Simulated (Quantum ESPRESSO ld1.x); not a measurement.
Question: All-electron atom: Am in [Rn] 5f7 7s1 7p1 (not the ground configuration). All-electron calculation, scalar-relativistic Kohn-Sham, LDA (Slater exchange, Perdew-Wang correlation), spin-polarised, spherical densities, point nucleus; open shells are filled with parallel spins first. Program: ld1.x of Quantum ESPRESSO 7.5. Some entries of the table are withheld. Estimate them.

| orbital | occ. | eigenvalue (hartree) | r(max) (bohr) | <r> (bohr) |
|---|---|---|---|---|
| 1s up | 1 | -4614.6007 | 0.0076 | 0.01299 |
| 1s down | 1 | -4614.6004 | 0.0076 | 0.01299 |
| 2s up | 1 | -873.5536 | 0.046 | 0.05455 |
| 2s down | 1 | -873.5519 | 0.046 | 0.05455 |
| 2p up | 3 | -716.7768 | 0.040 | 0.05133 |
| 2p down | 3 | -716.7753 | 0.040 | 0.05133 |
| 3s up | 1 | -222.8138 | 0.130 | 0.1409 |
| 3s down | 1 | -222.7880 | 0.130 | 0.1409 |
| 3p up | 3 | -179.6736 | 0.134 | 0.1459 |
| 3p down | 3 | -179.6469 | 0.134 | 0.1459 |
| 3d up | 5 | -144.2341 | 0.110 | 0.1329 |
| 3d down | 5 | -144.2125 | 0.110 | 0.1329 |
| 4s up | 1 | -57.7982 | 0.289 | 0.3040 |
| 4s down | 1 | -57.7788 | 0.289 | 0.3040 |
| 4p up | 3 | -43.7344 | 0.310 | 0.3291 |
| 4p down | 3 | -43.7164 | 0.310 | 0.3291 |
| 4d up | 5 | -30.2805 | 0.313 | 0.3408 |
| 4d down | 5 | -30.2607 | 0.313 | 0.3407 |
| 4f up | 7 | -16.2444 | 0.271 | 0.3340 |
| 4f down | 7 | -16.2169 | 0.271 | 0.3338 |
| 5s up | 1 | -13.0513 | 0.598 | 0.6260 |
| 5s down | 1 | -12.9649 | 0.593 | 0.6246 |
| 5p up | 3 | -8.6303 | 0.664 | 0.7074 |
| 5p down | 3 | -8.5212 | 0.664 | 0.7054 |
| 5d up | 5 | -4.1743 | 0.748 | 0.8258 |
| 5d down | 5 | -4.0442 | 0.748 | 0.8233 |
| 6s up | 1 | -1.9730 | 1.26 | 1.380 |
| 6s down | 1 | -1.8432 | 1.27 | 1.392 |
| 6p up | 3 | (1) | 1.53 | 1.734 |
| 6p down | 3 | (2) | 1.54 | 1.763 |
| 7s up | 1 | -0.1996 | (3) | (4) |
| 5f up | 7 | -0.1921 | 0.959 | 1.336 |
| 7s down | 0 | -0.1479 | (5) | (6) |
| 7p up | 1 | -0.0720 | 4.79 | 5.684 |
| 5f down | 0 | -0.0638 | 0.959 | 1.423 |
| 7p down | 0 | -0.0384 | 5.36 | 6.673 |

Answer: 
(1) 6p up eigenvalue (hartree): -0.9332
(2) 6p down eigenvalue (hartree): -0.8316
(3) 7s up r(max) (bohr): 3.29
(4) 7s up <r> (bohr): 3.862
(5) 7s down r(max) (bohr): 3.37
(6) 7s down <r> (bohr): 4.045

Timing: the run behind this took 2.1 s on one thread (processor not recorded).
